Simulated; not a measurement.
Q: The table gives one normalised radial function P(r) = r R(r) (large component) of Fm2+ in [Rn] 5f10 6d1 7s1 (r in bohr). All-electron calculation, Dirac Kohn-Sham, LDA (Slater exchange, Perdew-Wang correlation), spin-unpolarised, spherical densities, finite nucleus; open shells fill j = l - 1/2 first; Fermi nuclear charge, rms radius 5.89 fm (estimated from 0.836 A^(1/3) + 0.57 fm). Program: a radial shooting solver on a logarithmic mesh with Libxc functionals.

r           P
0.002387   0.0402
0.003261   0.0537
0.004491   0.0724
0.006135   0.0967
0.008381   0.1271
0.01145    0.1613
0.01564    0.1917
0.02137    0.2019
0.02919    0.1666
0.03988    0.0613
0.05449   -0.1068
0.07444   -0.2565
0.1017    -0.2362
0.1389     0.0353
0.1913     0.3529
0.2614     0.2656
0.3571    -0.2580
0.4878    -0.5551
0.6665    -0.0773
0.9105     0.7195
1.244      1.0259
1.699      0.7409
2.322      0.3187
3.172      0.0789
4.333      0.0098
5.919      0.0005
8.087      0.0000

Which n and l does it have? It may be an empty orbital.

A: n = 6, l = 1: the number of nodes gives n - l - 1 = 4, the rise at small r points to l (for j = l - 1/2 the large component starts outside the nucleus as r^gamma with gamma = sqrt(l^2 - (Z/c)^2) = 0.68 and the r^(l+1) term takes over further out; the orbital of l - 1 with the same j starts with the same power, but with a larger coefficient, and does not steepen), and the extent must fit the shell. The curve is that of 6p1/2; the two j differ most near the nucleus, where j = l - 1/2 has the larger amplitude, and in heavy atoms j = l - 1/2 is also the more compact. 6p1/2: eigenvalue -59.900 eV, 4 radial nodes at r = 0.0451, 0.135, 0.311, 0.687 bohr, <r> = 1.36 bohr, 90 % of the charge inside 1.95 bohr.

Cost: the run behind this needed 0.29 s on one thread (processor not recorded).
